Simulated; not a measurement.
Sg6+, configuration [Rn] 5f13.5 7s0.5 (fractional occupations, a model configuration). Calculated with a radial shooting solver on a logarithmic mesh with Libxc functionals: scalar-relativistic Kohn-Sham, LDA (Slater exchange, Perdew-Wang correlation), spin-polarised, spherical densities, finite nucleus; open shells are filled with parallel spins first (spin-orbit coupling, left out, can overturn this in heavy ions); Fermi nuclear charge, rms radius 5.97 fm (estimated from 0.836 A^(1/3) + 0.57 fm).

Normalised radial functions P(r) = r R(r), r in bohr:

r	6s up	6s down	7s down
0.002161	0.1616	0.1616	0.0776
0.002928	0.1724	0.1724	0.0828
0.003969	0.1733	0.1732	0.0832
0.005379	0.1576	0.1575	0.0756
0.007289	0.1179	0.1179	0.0566
0.009879	0.0483	0.0483	0.0231
0.01339	-0.0501	-0.0501	-0.0241
0.01815	-0.1603	-0.1602	-0.0770
0.02459	-0.2408	-0.2407	-0.1156
0.03333	-0.2289	-0.2288	-0.1097
0.04517	-0.0753	-0.0753	-0.0358
0.06122	0.1804	0.1803	0.0869
0.08296	0.3480	0.3478	0.1668
0.1124	0.1872	0.1871	0.0883
0.1524	-0.2593	-0.2592	-0.1263
0.2065	-0.4697	-0.4695	-0.2228
0.2799	-0.0035	-0.0035	0.0084
0.3793	0.6253	0.6250	0.3009
0.5141	0.4064	0.4061	0.1544
0.6967	-0.5739	-0.5739	-0.3248
0.9443	-1.1797	-1.1796	-0.4411
1.28	-0.9410	-0.9415	0.0760
1.734	-0.4042	-0.4041	0.6985
2.351	-0.0907	-0.0902	0.7947
3.186	-0.0091	-0.0090	0.4265
4.317	-0.0003	-0.0003	0.1076
5.851	0.0000	0.0000	0.0107

6s up: eigenvalue -163.91 eV, 5 radial nodes at r = 0.0116, 0.0497, 0.129, 0.280, 0.589 bohr, <r> = 1.06 bohr, 90 % of the charge inside 1.50 bohr. 6s down: eigenvalue -163.58 eV, 5 radial nodes at r = 0.0116, 0.0497, 0.129, 0.280, 0.589 bohr, <r> = 1.06 bohr, 90 % of the charge inside 1.50 bohr. 7s down (empty): eigenvalue -61.657 eV, 6 radial nodes at r = 0.0116, 0.0497, 0.129, 0.278, 0.569, 1.24 bohr, <r> = 2.21 bohr, 90 % of the charge inside 3.08 bohr.

Time and hardware: the run behind this took 0.33 s on one thread (processor not recorded).
